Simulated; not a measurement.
Values are calculated unless marked as measured or tabulated.
All-electron atom: Pu+ in [Hg] 5f(up 3, down 3) 7s2 6p(up 3, down 2) (spins set by hand, not the high-spin state).

Code: a radial shooting solver on a logarithmic mesh with Libxc functionals. Model: scalar-relativistic Kohn-Sham, PBE, spin-polarised, spherical densities, finite nucleus; Fermi nuclear charge, rms radius 5.8948 fm.

Energy parts (hartree):
part                       energy
total                 -29548.1747
kinetic                35016.5731
electron-nucleus      -75013.7709
Hartree                10939.2638
exchange-correlation    -490.2408

Orbitals (lengths in bohr, moments of r in powers of bohr; <r^-3> diverges for s and p1/2; r(max) is where P^2 peaks):
\begin{tabular}{lrrrrrr}
orbital & occ. & eigenvalue (hartree) & <r^-3> & r(max) & <r^2> & <r^4> \\ \hline
1s up & 1 & -4490.208 & - & 0.007817 & 0.0002464 & 1.747e-07 \\
1s down & 1 & -4490.207 & - & 0.007817 & 0.0002464 & 1.747e-07 \\
2s up & 1 & -846.8663 & - & 0.04673 & 0.003670 & 0.00002367 \\
2s down & 1 & -846.8655 & - & 0.04673 & 0.003670 & 0.00002367 \\
2p up & 3 & -698.8079 & 52070 & 0.04016 & 0.003316 & 0.00002199 \\
2p down & 3 & -698.8067 & 52070 & 0.04016 & 0.003316 & 0.00002199 \\
3s up & 1 & -215.5507 & - & 0.1324 & 0.02350 & 0.0008333 \\
3s down & 1 & -215.5498 & - & 0.1324 & 0.02350 & 0.0008333 \\
3p up & 3 & -174.6404 & 12740 & 0.1357 & 0.02540 & 0.001009 \\
3p down & 3 & -174.6395 & 12740 & 0.1357 & 0.02540 & 0.001009 \\
3d up & 5 & -140.1829 & 1388 & 0.1110 & 0.02119 & 0.0007812 \\
3d down & 5 & -140.1820 & 1388 & 0.1110 & 0.02119 & 0.0007812 \\
4s up & 1 & -55.83985 & - & 0.2945 & 0.1080 & 0.01665 \\
4s down & 1 & -55.83838 & - & 0.2945 & 0.1080 & 0.01665 \\
4p up & 3 & -42.47942 & 3387 & 0.3157 & 0.1266 & 0.02333 \\
4p down & 3 & -42.47787 & 3387 & 0.3157 & 0.1266 & 0.02333 \\
4d up & 5 & -29.39376 & 337.9 & 0.3185 & 0.1378 & 0.02913 \\
4d down & 5 & -29.39206 & 337.9 & 0.3186 & 0.1378 & 0.02913 \\
4f up & 7 & -15.67185 & 76.22 & 0.2756 & 0.1354 & 0.03240 \\
4f down & 7 & -15.67014 & 76.23 & 0.2756 & 0.1353 & 0.03240 \\
5s up & 1 & -12.73740 & - & 0.6086 & 0.4572 & 0.2925 \\
5s down & 1 & -12.73390 & - & 0.6086 & 0.4572 & 0.2925 \\
5p up & 3 & -8.56235 & 820.0 & 0.6771 & 0.5835 & 0.4857 \\
5p down & 3 & -8.55923 & 819.9 & 0.6772 & 0.5833 & 0.4851 \\
5d up & 5 & -4.26400 & 67.03 & 0.7628 & 0.8088 & 0.9891 \\
5d down & 5 & -4.25923 & 67.13 & 0.7627 & 0.8070 & 0.9835 \\
6s up & 1 & -2.16948 & - & 1.293 & 2.222 & 7.076 \\
6s down & 1 & -2.14577 & - & 1.291 & 2.217 & 7.061 \\
6p up & 3 & -1.17995 & 129.8 & 1.550 & 3.417 & 17.43 \\
6p down & 2 & -1.15364 & 129.6 & 1.548 & 3.438 & 17.74 \\
5f up & 3 & -0.43587 & 6.690 & 0.9907 & 2.274 & 11.70 \\
5f down & 3 & -0.42004 & 6.767 & 0.9869 & 2.270 & 11.86 \\
7s up & 1 & -0.37774 & - & 3.183 & 14.28 & 298.7 \\
7s down & 1 & -0.37283 & - & 3.208 & 14.51 & 308.5 \\
\end{tabular}

The highest occupied level is 7s down at -10.145 eV. Summed over all electrons, <r^2> = 81.17 bohr^2, which gives a Langevin (diamagnetic) susceptibility term of -64.3 x 10^-6 cm^3/mol.

Run time: the run behind this took 0.47 s of wall time on one thread (processor not recorded).
